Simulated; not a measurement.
All-electron atom: Fm I in [Rn] 5f12 7s2. All-electron calculation, Dirac Kohn-Sham, OLYP, spin-unpolarised, spherical densities, finite nucleus; open shells fill j = l - 1/2 first; Fermi nuclear charge, rms radius 5.89 fm (estimated from 0.836 A^(1/3) + 0.57 fm). Program: a radial shooting solver on a logarithmic mesh with Libxc functionals.

Normalised radial functions P(r) = r R(r) (large component), r in bohr:

r	5d5/2	6s1/2	7s1/2
0.0005003	0.0000	0.0589	0.0160
0.0008151	0.0000	0.0794	0.0216
0.001317	0.0001	0.1034	0.0281
0.002146	0.0002	0.1287	0.0350
0.003468	0.0008	0.1466	0.0399
0.005649	0.0030	0.1408	0.0383
0.00913	0.0110	0.0863	0.0235
0.01487	0.0377	-0.0373	-0.0102
0.02404	0.1132	-0.1832	-0.0499
0.03916	0.2855	-0.1856	-0.0505
0.06328	0.5103	0.1031	0.0282
0.1031	0.4401	0.2912	0.0790
0.1666	-0.3033	-0.2116	-0.0582
0.2714	-0.7307	-0.2528	-0.0664
0.4386	0.4828	0.5827	0.1577
0.7145	1.3462	-0.2232	-0.0822
1.155	0.6287	-1.0823	-0.2204
1.881	0.0820	-0.5005	0.2485
3.04	0.0024	-0.0611	0.5625
4.952	0.0000	-0.0013	0.3975
8.003	0.0000	0.0000	0.1241
13.04	0.0000	0.0000	0.0119

5d5/2: eigenvalue -130.28 eV, 2 radial nodes at r = 0.142, 0.379 bohr, <r> = 0.756 bohr, 90 % of the charge inside 1.10 bohr. 6s1/2: eigenvalue -59.555 eV, 5 radial nodes at r = 0.0131, 0.0553, 0.143, 0.311, 0.663 bohr, <r> = 1.25 bohr, 90 % of the charge inside 1.79 bohr. 7s1/2: eigenvalue -3.693 eV, 6 radial nodes at r = 0.0131, 0.0552, 0.142, 0.310, 0.647, 1.51 bohr, <r> = 3.93 bohr, 90 % of the charge inside 5.92 bohr.

Cost: the run behind this needed 0.27 s on one thread (processor not recorded).
